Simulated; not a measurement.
Neutral protactinium, 91 electrons, occupied as [Hg] 5f2 6p5 6d1 7s2 7p1 (not the ground configuration). All-electron calculation, Dirac Kohn-Sham, PBEsol, spin-unpolarised, spherical densities, finite nucleus; open shells fill j = l - 1/2 first; Fermi nuclear charge, rms radius 5.6995 fm. Program: a radial shooting solver on a logarithmic mesh with Libxc functionals.

Spin-orbit splittings of the eigenvalues, e(l+1/2) - e(l-1/2), with zeta = 2 splitting/(2l+1) and mean radii in bohr:

| shell | occ. | splitting (eV) | zeta (eV) | <r> j=l-1/2 | <r> j=l+1/2 |
|---|---|---|---|---|---|
| 2p | 6 | 3623 | 2415 | 0.04661 | 0.05670 |
| 3p | 6 | 832.2 | 554.8 | 0.1406 | 0.1588 |
| 3d | 10 | 169.9 | 67.98 | 0.1370 | 0.1424 |
| 4p | 6 | 215.8 | 143.9 | 0.3243 | 0.3606 |
| 4d | 10 | 39.83 | 15.93 | 0.3579 | 0.3689 |
| 4f | 14 | 10.27 | 2.934 | 0.3597 | 0.3651 |
| 5p | 6 | 50.32 | 33.55 | 0.7116 | 0.7910 |
| 5d | 10 | 7.420 | 2.968 | 0.8914 | 0.9198 |
| 5f | 2 | 0.7460 | 0.2131 | 1.502 | 1.546 |
| 6p | 5 | 8.476 | 5.651 | 1.677 | 1.903 |
| 6d | 1 | 0.6008 | 0.2403 | 2.884 | 3.034 |
| 7p | 1 | 0.7777 | 0.5185 | 4.881 | 5.646 |

The calculation behind this took 0.27 s of wall time on one thread (processor not recorded).
